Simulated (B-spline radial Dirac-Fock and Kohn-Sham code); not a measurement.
## The K-LL Auger spectrum of Hf⁴⁹⁺

System: the Hf⁴⁹⁺ ion in the configuration [Ar] 3d5.

Model: Dirac-Fock energy differences between relaxed states, corrected for Breit and QED terms. Program: a radial atomic solver. The two-hole levels come from diagonalising the Coulomb interaction among the jj configurations; intensities are independent-particle Coulomb rates. Kinetic energies are from the vacuum level. Correlation and solid-state effects are left out. Open outer shells are spectators and are not coupled to the holes. The rates lack the Breit term, which in heavy atoms raises K-L1L1 and K-L1L2. Labels follow the leading weight; the literature often keeps the label of the LS limit.

| kinetic energy (eV) | J | leading jj holes (weight) | leading LS term (weight) |
| --- | --- | --- | --- |
| 39613.8 | 0 | L1L1 (1.00) | ¹S0 (1.00) |
| 40133.8 | 1 | L1L2 (1.00) | ³P1 (0.62) |
| 40175.9 | 0 | L1L2 (1.00) | ³P0 (1.00) |
| 40593.4 | 0 | L2L2 (1.00) | ³P0 (0.65) |
| 41303.8 | 1 | L1L3 (1.00) | ¹P1 (0.62) |
| 41382.4 | 2 | L1L3 (1.00) | ³P2 (1.00) |
| 41813.7 | 2 | L2L3 (1.00) | ¹D2 (0.68) |
| 41839.3 | 1 | L2L3 (1.00) | ³P1 (1.00) |
| 42983.5 | 0 | L3L3 (1.00) | ¹S0 (0.65) |
| 43032.8 | 2 | L3L3 (1.00) | ³P2 (0.68) |

The intensity is shared as follows: 41813.7 eV 38.1 %, 40133.8 eV 15.8 %, 43032.8 eV 13.2 %, 41303.8 eV 12.1 %, 39613.8 eV 11.2 %, 41382.4 eV 3.0 %, 40593.4 eV 2.5 %, 40175.9 eV 2.0 %, 42983.5 eV 2.0 %, 41839.3 eV 0.1 %.

The strongest line, by its leading LS label ¹D2, lies at 41813.7 eV. The mean weight of the leading component is 1.00 in jj and 0.79 in LS coupling, so jj labels describe these levels better.

Values without a named source are computed, but for edge energies of neutral atoms, which are taken from tables.
